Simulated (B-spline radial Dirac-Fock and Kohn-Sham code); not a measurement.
Calculated with a radial atomic solver, using ΔSCF Dirac-Fock with Breit, self-energy and vacuum polarisation, finite nucleus, configuration average. No correlation.

**Question.** An atom or ion in its tabulated ground configuration has these computed binding energies (the last is its least bound level). Which is it?

```
level  binding energy (eV)
   1s              67483.4
   2s              14871.4
2p1/2              14385.4
   3s               5876.0
   3p               5503.0
```

**Answer.** Lu⁵⁵⁺: Z = 71 with 16 electrons, [Ne] 3s2 3p4. The hydrogen-like estimate √(E/Ry) = 70.4 for the K level lies 0.6 below Z (screening lowers it, relativity raises it); the outermost level, at 5503.0 eV, points to the charge.

**Question.** Identify the element and charge state from the binding energies below (tabulated ground configuration; the least bound level is included).

```csv
level,binding energy (eV)
1s,11188.4
2s,2437.6
2p,2345.0
```

**Answer.** Zn²⁴⁺: Z = 30 with 6 electrons, [He] 2s2 2p2. The hydrogen-like estimate √(E/Ry) = 28.7 for the K level lies 1.3 below Z; the outermost level, at 2345.0 eV, points to the charge.

**Question.** An atom or ion in its tabulated ground configuration has these computed binding energies (the last is its least bound level). Which is it?

```
level  binding energy (eV)
   L3              18365.0
   M1               6249.3
   M2               5866.2
   N1               1870.7
   N4               1156.8
   O1                649.7
   O5                389.4
```

**Answer.** Pu¹⁶⁺: Z = 94 with 78 electrons, [Xe] 4f14 5d10.
